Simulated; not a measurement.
Two isomers of C2H7NSi: A = `N=CC[SiH3]`, B = `CC1N[SiH2]1`.

Program: an electronic-structure code. Geometries: PBE0-D4/def2-TZVP. ΔE: electronic, gas phase. CCSD(T)/CBS adds triple-zeta CCSD(T) − MP2 to the extrapolated MP2 energy (def2 sets, frozen cores). DFT in def2-TZVPP. One conformer a species, not always the lowest.

A:

```xyz
11

N    -1.9455   -0.1882    1.1805
C    -1.2349   -0.5240    0.1902
C    -0.2861    0.3210   -0.5906
Si    1.5056   -0.0146   -0.0872
H    -1.8206    0.8028    1.3994
H    -1.2936   -1.5719   -0.1233
H    -0.3701    0.1010   -1.6601
H    -0.4947    1.3850   -0.4429
H     2.4228    0.7608   -0.9631
H     1.7112    0.3913    1.3263
H     1.8059   -1.4631   -0.2291
```

B:

Z-matrix (Å, degrees):
```
C
C 1 1.504
H 1 1.092 2 111.0
H 1 1.095 2 110.9 3 119.5
H 1 1.093 2 110.8 3 -120.4
N 2 1.495 1 115.4 3 -46.5
Si 2 1.836 1 126.8 3 25.7
H 2 1.093 1 113.5 3 178.1
H 6 1.010 2 116.3 1 -121.2
H 7 1.482 2 118.7 1 151.4
H 7 1.479 2 124.3 1 -4.5
```

Which is lower in electronic energy at CCSD(T)/CBS, and by how much? (Best estimate.)

The program gave: A, by 28.1 kJ/mol.

Give E(B) − E(A) in kJ/mol with PBE-D4, LDA (SPW92), MP2/def2-TZVPP, CCSD(T)/def2-TZVPP, B2PLYP, ωB97M-V, BLYP-D4. (Best estimate.)

The calculation gave: PBE-D4 22.2, LDA (SPW92) 1.6, MP2/def2-TZVPP 22.2, CCSD(T)/def2-TZVPP 34.0, B2PLYP 33.2, ωB97M-V 25.8, BLYP-D4 40.5. None reverses the order clearly.

Does the order hold for the free energy at 298.15 K (harmonic terms from PBE0-D4)? (An estimate is asked.)

The program gave: Yes: G(B) − G(A) = +39.4 kJ/mol, for one conformer each.

Largest T1 diagnostic: 0.012.

At CCSD(T), def2-SVP lies +19.8 kJ/mol from the extrapolated value and def2-TZVPP +5.9 kJ/mol. In def2-TZVPP, CCSD(T) changes the Hartree–Fock value by −23.3 kJ/mol (the triples alone add −1.0 kJ/mol) and MP2 changes it by −35.1 kJ/mol.

Wall-clock times of runs on species here (11 atoms): BLYP-D4/def2-TZVPP single point (2 runs), 2.4 to 3.1 s each; PBE0-D4/def2-TZVPP single point (2 runs), 3.1 to 4.2 s each; CCSD(T)/def2-SVP single point (2 runs), 3.5 to 4.5 s each; wB97M-V/def2-TZVPP single point (2 runs), 13 to 17 s each; PBE0-D4/def2-TZVP relaxation (2 runs), 31 to 34 s each; CCSD(T)/def2-TZVPP single point (2 runs), 5.6 to 8 min each. They ran on 2 threads of Arm Neoverse V1 or Arm Neoverse V2. The hosts were shared, and the program was a development build.
